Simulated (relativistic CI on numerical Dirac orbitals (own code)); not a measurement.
**Radial parameters of Rg92+**

Method of calculation: Dirac-Coulomb-Breit CI, separate exchange-only KLI orbitals for each configuration, model QED, unscaled Slater integrals (own radial code, finite nucleus).

Slater integrals F^k, G^k are unscaled and averaged over j, outside the closed core [Ne]; ζ comes from projecting the Hamiltonian with its Breit term on Σ l·s of the shell.

- 3s²3p⁶3d: ζ(3d) = 1.6194e+06 cm⁻¹; <r>(3d) = 0.1011, <r^2>(3d) = 0.01184 (bohr units).
- 3s²3p⁵3d²: ζ(3p) = 1.4848e+07, F^2(3d,3d) = 1.0092e+06, F^4(3d,3d) = 652180, F^2(3p,3d) = 881040, G^1(3p,3d) = 935050, G^3(3p,3d) = 621020, ζ(3d) = 1.6129e+06 cm⁻¹; <r>(3p) = 0.1091, <r^2>(3p) = 0.01402, <r>(3d) = 0.1012, <r^2>(3d) = 0.01185 (bohr units).
- 3s3p⁶3d²: F^2(3d,3d) = 1.0091e+06, F^4(3d,3d) = 652140, G^2(3s,3d) = 801420, ζ(3d) = 1.6188e+06 cm⁻¹; <r>(3s) = 0.1039, <r^2>(3s) = 0.01252, <r>(3d) = 0.1012, <r^2>(3d) = 0.01185 (bohr units).

(1) Give the Racah parameters of the d shell in 3s²3p⁵3d².

Averages of the first 10 configurations, taken without configuration mixing, which lowers the lowest level and can move excited configurations by several eV; other configurations of the list can lie among them:

```tsv
Configuration	Parity	States	Average energy above the lowest level (eV)
3s²3p⁶3d	even	10	303.0
3s²3p⁵3d²	odd	270	1985.8
3s3p⁶3d²	even	90	4248.1
3s²3p⁶4s	even	2	5128.6
3s²3p⁶4p	odd	6	6008.3
3s²3p⁶4d	even	10	6690.8
3s²3p⁵3d4s	odd	120	6796.6
3s²3p⁶4f	odd	14	6983.9
3s²3p⁵3d4p	even	360	7677.1
3p⁶3d³	even	120	8213.6
```

## Answers

(1) B = F²/49 − 5F⁴/441 = 13201 cm⁻¹ and C = 35F⁴/441 = 51760 cm⁻¹.

Cost: the run behind this took 0.87 s of wall time on one thread of Arm Neoverse N1. The host was shared with other jobs, which can slow a run.
